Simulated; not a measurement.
The numbers below are computed, except where a source is named.
Question: These are the eigenvalues of the occupied orbitals of an atom or ion with whole-number occupations (Ry). Level of theory: scalar-relativistic Kohn-Sham, r2SCAN, spin-polarised, spherical densities, finite nucleus; meta-GGA in the generalised Kohn-Sham scheme; Fermi nuclear charge, rms radius of each element as measured or else 0.836 A^(1/3) + 0.57 fm (a radial shooting solver on a logarithmic mesh with Libxc functionals).

| orbital | eigenvalue |
|---|---|
| 1s down | -13131.42 |
| 1s up | -13131.42 |
| 2s up | -2641.200 |
| 2s down | -2641.189 |
| 2p up | -2022.844 |
| 2p down | -2022.835 |
| 3s up | -704.1212 |
| 3s down | -704.1199 |
| 3p up | -538.0632 |
| 3p down | -538.0616 |
| 3d up | -430.9393 |
| 3d down | -430.9336 |
| 4s up | -198.9180 |
| 4s down | -198.9117 |
| 4p up | -145.0145 |
| 4p down | -145.0106 |
| 4d up | -104.0354 |
| 4d down | -104.0295 |
| 4f up | -65.16924 |
| 4f down | -65.16279 |
| 5s up | -50.54589 |
| 5s down | -50.52541 |
| 5p up | -32.90564 |
| 5p down | -32.88935 |
| 5d up | -18.17582 |
| 5d down | -18.16281 |
| 6s up | -9.25788 |
| 6s down | -9.19952 |
| 6p up | -4.75047 |
| 5f up | -4.61998 |
| 6p down | -4.61670 |
| 5f down | -4.59253 |
| 6d up | -1.34090 |
| 6d down | -1.15994 |
| 6f up | -0.04345 |

Which element is it, and in what charge state? The configuration may be excited. Open shells, if any, are filled with parallel spins first.

Answer: Z = 109, meitnerium, charge 0: Mt in [Rn] 5f14 6d7 6f2. The list shows which subshells hold electrons but not how many an open one holds; the 1s level, -6565.7 hartree, gives Z - s = 114.6 by -(Z - s)^2/2, which with screening and relativity narrows Z to a few neighbours, and the depths of the outer levels then fix element, charge and occupations together.

The calculation behind this needed 0.63 s (wall time) on one thread (processor not recorded).
